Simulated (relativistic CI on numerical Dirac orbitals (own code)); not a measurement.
## The 78-electron sequence from Cf²⁰⁺ to Lr²⁵⁺

Method of calculation: Dirac-Coulomb-Breit CI, KLI orbitals optimised for each configuration, a model potential for QED, unscaled Slater integrals (own radial code, finite nucleus).

Configuration list (outside the closed core [Xe] 4f14): 5d10, 5d9 6s, 5d9 5f, 5d9 6p, 5d8 6s2, 5d8 6s 6p, 5d8 5f 6s. Levels of other configurations are missing.

Energies above each ion's lowest level, in eV. Levels are followed by their leading LS label, which can pass from one level to another where the coupling changes.

| Ion | 5d10 1S_0 | 5d9 6s 3D_3 | 5d9 6s 1D_2 | 5d9 5f 3P°_0 | 5d9 5f 3P°_1 | 5d9 5f 3D°_2 | 5d9 5f 3H°_5 |
| --- | --- | --- | --- | --- | --- | --- | --- |
| Cf²⁰⁺ | 0 | 120.64 | 121.72 | 131.56 | 133.08 | 135.73 | 135.98 |
| Es²¹⁺ | 0 | 128.7 | 129.8 | 136.35 | 137.96 | 140.73 | 140.91 |
| Fm²²⁺ | 0 | 136.85 | 137.99 | 141.1 | 142.8 | 145.68 | 145.8 |
| Md²³⁺ | 0 | 145.08 | 146.25 | 145.83 | 147.61 | 150.59 | 150.65 |
| No²⁴⁺ | 0 | 153.37 | 154.57 | 150.52 | 152.39 | 155.47 | 155.48 |
| Lr²⁵⁺ | 0 | 161.72 | 162.95 | 155.19 | 157.14 | 160.31 | 160.27 |

The lowest level keeps the configuration 5d10 and J = 0 throughout.

Between Z = 100 and 103 the energy of 5d9 6s 3D_3 follows a local power law Z^5.6. For orientation: electrostatic splittings inside a shell grow about linearly with the screened charge, excitations that change n as its square, and fine structure as its fourth power; written in Z itself the exponents are larger, since the screened charge grows faster in proportion.

Timing: 6 timed runs behind this took 0.61 to 0.63 s of wall time each (median 0.62 s), on one thread (processor not recorded).
